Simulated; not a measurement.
Species: Pa13+. Configuration: [Xe] 4f14 5d10.

Calculated with a radial shooting solver on a logarithmic mesh with Libxc functionals: Dirac Kohn-Sham, PBE, spin-unpolarised, spherical densities, point nucleus.

Energy parts (Ry):
total: -54517.6240
kinetic: 66524.3861
electron-nucleus: -139311.4058
Hartree: 19193.7729
exchange-correlation: -924.3772

Orbitals (lengths in bohr, moments of r in powers of bohr; r(max) is where P^2 peaks; r(90%) holds 90 % of the orbital's charge):
1s1/2: occ. 2; eigenvalue (Ry) -8305.275; r(90%) 0.0256; <r^2> 0.0002695; <r^4> 2.070e-07; r(max) 0.008271; small-component weight 1.24e-01
2s1/2: occ. 2; eigenvalue (Ry) -1556.673; r(90%) 0.0908; <r^2> 0.003980; <r^4> 0.00002827; r(max) 0.04933; small-component weight 2.93e-02
2p1/2: occ. 2; eigenvalue (Ry) -1500.670; r(90%) 0.0788; <r^2> 0.002751; <r^4> 0.00001625; r(max) 0.03532; small-component weight 2.94e-02
2p3/2: occ. 4; eigenvalue (Ry) -1234.025; r(90%) 0.0922; <r^2> 0.003918; <r^4> 0.00003017; r(max) 0.04413; small-component weight 2.49e-02
3s1/2: occ. 2; eigenvalue (Ry) -402.5013; r(90%) 0.221; <r^2> 0.02574; <r^4> 0.001007; r(max) 0.1392; small-component weight 1.00e-02
3p1/2: occ. 2; eigenvalue (Ry) -377.1429; r(90%) 0.213; <r^2> 0.02317; <r^4> 0.0008566; r(max) 0.1289; small-component weight 9.97e-03
3p3/2: occ. 4; eigenvalue (Ry) -315.8742; r(90%) 0.238; <r^2> 0.02931; <r^4> 0.001345; r(max) 0.1465; small-component weight 8.67e-03
3d3/2: occ. 4; eigenvalue (Ry) -275.7235; r(90%) 0.213; <r^2> 0.02203; <r^4> 0.0008542; r(max) 0.1128; small-component weight 8.56e-03
3d5/2: occ. 6; eigenvalue (Ry) -263.2283; r(90%) 0.220; <r^2> 0.02366; <r^4> 0.0009725; r(max) 0.1174; small-component weight 8.23e-03
4s1/2: occ. 2; eigenvalue (Ry) -112.7409; r(90%) 0.466; <r^2> 0.1197; <r^4> 0.02054; r(max) 0.3100; small-component weight 3.62e-03
4p1/2: occ. 2; eigenvalue (Ry) -101.3694; r(90%) 0.470; <r^2> 0.1196; <r^4> 0.02100; r(max) 0.3061; small-component weight 3.52e-03
4p3/2: occ. 4; eigenvalue (Ry) -85.46271; r(90%) 0.520; <r^2> 0.1473; <r^4> 0.03168; r(max) 0.3402; small-component weight 3.02e-03
4d3/2: occ. 4; eigenvalue (Ry) -67.35103; r(90%) 0.530; <r^2> 0.1472; <r^4> 0.03347; r(max) 0.3282; small-component weight 2.81e-03
4d5/2: occ. 6; eigenvalue (Ry) -64.41508; r(90%) 0.545; <r^2> 0.1561; <r^4> 0.03752; r(max) 0.3380; small-component weight 2.69e-03
4f5/2: occ. 6; eigenvalue (Ry) -40.64543; r(90%) 0.557; <r^2> 0.1507; <r^4> 0.04069; r(max) 0.2884; small-component weight 2.35e-03
4f7/2: occ. 8; eigenvalue (Ry) -39.88644; r(90%) 0.564; <r^2> 0.1551; <r^4> 0.04300; r(max) 0.2927; small-component weight 2.30e-03
5s1/2: occ. 2; eigenvalue (Ry) -35.93840; r(90%) 0.955; <r^2> 0.5124; <r^4> 0.3658; r(max) 0.6453; small-component weight 1.16e-03
5p1/2: occ. 2; eigenvalue (Ry) -31.53456; r(90%) 0.999; <r^2> 0.5554; <r^4> 0.4359; r(max) 0.6645; small-component weight 1.08e-03
5p3/2: occ. 4; eigenvalue (Ry) -27.72679; r(90%) 1.10; <r^2> 0.6756; <r^4> 0.6420; r(max) 0.7342; small-component weight 9.16e-04
5d3/2: occ. 4; eigenvalue (Ry) -21.17936; r(90%) 1.23; <r^2> 0.8252; <r^4> 0.9880; r(max) 0.7909; small-component weight 7.50e-04
5d5/2: occ. 6; eigenvalue (Ry) -20.58209; r(90%) 1.26; <r^2> 0.8690; <r^4> 1.093; r(max) 0.8126; small-component weight 7.18e-04

The highest occupied level is 5d5/2 at -280.03 eV. For comparison, the ionisation energy in NIST's Atomic Spectra Database is 292 eV (theoretical). In exact Kohn-Sham theory the highest level is minus the ionisation energy, but local and semilocal functionals leave it too shallow, through self-interaction and a potential that decays too fast; potentials with the right tail come closer. Summed over all electrons, <r^2> = 18.57 bohr^2, which gives a Langevin (diamagnetic) susceptibility term of -14.7 x 10^-6 cm^3/mol. The density falls to 0.001 e/bohr^3 at r = 2.08 bohr.

Timing: the run behind this took 0.19 s (wall time) on one thread (processor not recorded).
